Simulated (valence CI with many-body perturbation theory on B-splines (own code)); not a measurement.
## Valence orbitals of Bk XXXV

Computed by relativistic CI+MBPT: three valence electrons over a frozen Dirac-Fock core [Kr] 4d10 4f14, radial functions for each j: 11 s, 11 p, 9 d, 7 f, 5 g, 2 h, 1 i, with the one-electron correlation potential Σ1 (screened to all orders), the two-electron term Σ2, the three-electron term Σ3, Breit, model QED; selected single and double excitations, second order for the rest (own B-spline code, finite nucleus).

The last digits are not significant, and no measured levels were compared; by estimate large intervals hold to a few tenths of a per cent, small ones and those within an open d or f shell to about a per cent. The list stops below the first excitations out of the core.

These are the spectroscopic orbitals of the CI (the correlating ones are not listed), shaped by the core and the other valence electrons. h is the expectation value of the core's Dirac-Fock operator, without the valence repulsion; Σ1 is computed up to l = 3 at one energy for each symmetry, that of its lowest orbital but kept below the first core excitation, so for empty shells it is not the orbital's own correlation shift; Breit and QED include the response of the core.

| Orbital | h (hartree) | Σ1 (cm⁻¹) | Breit (cm⁻¹) | QED (cm⁻¹) | ⟨r⟩ (bohr) |
| --- | --- | --- | --- | --- | --- |
| 5s1/2 | -51.276 | -26096 | 11268 | 9006 | 0.5586 |
| 6s1/2 | -31.257 | -8953 | 5117 | 4119 | 0.9149 |
| 7s1/2 | -21.135 | -4316 | 2725 | 2236 | 1.356 |
| 8s1/2 | -15.261 | -2469 | 1650 | 1358 | 1.882 |
| 5p1/2 | -48.359 | -26052 | 17164 | 1222 | 0.5686 |
| 6p1/2 | -29.792 | -9000 | 7821 | 559 | 0.9382 |
| 7p1/2 | -20.3 | -4438 | 4228 | 310 | 1.389 |
| 8p1/2 | -14.74 | -2568 | 2592 | 191 | 1.925 |
| 5p3/2 | -44.462 | -19953 | 8168 | 1551 | 0.6213 |
| 6p3/2 | -27.925 | -7481 | 3878 | 739 | 1.003 |
| 7p3/2 | -19.248 | -3819 | 2502 | 418 | 1.467 |
| 8p3/2 | -14.087 | -2254 | 1554 | 260 | 2.016 |
| 5d3/2 | -39.939 | -17465 | 6258 | -348 | 0.6430 |
| 6d3/2 | -25.606 | -7045 | 3095 | -168 | 1.046 |
| 7d3/2 | -17.899 | -3744 | 1789 | -96.1 | 1.530 |
| 5d5/2 | -39.216 | -16204 | 4057 | -7.7 | 0.6565 |
| 6d5/2 | -25.243 | -6638 | 1996 | -1.1 | 1.062 |
| 7d5/2 | -17.688 | -3546 | 1181 | 0.3 | 1.549 |
| 5f5/2 | -33.713 | -13628 | 1847 | -324 | 0.6857 |
| 6f5/2 | -22.445 | -6090 | 1012 | -171 | 1.117 |
| 5f7/2 | -33.523 | -13165 | 790 | -191 | 0.6906 |
| 6f7/2 | -22.345 | -5873 | 410 | -101 | 1.123 |
| 5g7/2 | -28.509 |  | 352 | -60.3 | 0.7056 |
| 5g9/2 | -28.49 |  | -76.3 | -30.2 | 0.7067 |

Among the shells of the start configuration 5s2 5p1, Σ1 is largest in size for 5s1/2, where it is 0.23 % of h.

Lowest root of each symmetry, sizes in configuration state functions:

```tsv
J	Parity	Roots	Reference	Variational	Second order	Change by selected CI (cm⁻¹)	Change by second order (cm⁻¹)
1/2	even	3	50	3672	8105	-2784	-1
3/2	even	4	84	6388	17715	-1326	-1
5/2	even	2	92	5680	23929	-1889	-4
1/2	odd	2	45	3227	8546	-2556	-1
3/2	odd	2	72	4772	12695	-2316	-2
```

Cost: the calculation behind this took 2.6 min of wall time on one thread of Arm Neoverse N1. The host was shared, so the time is rough.
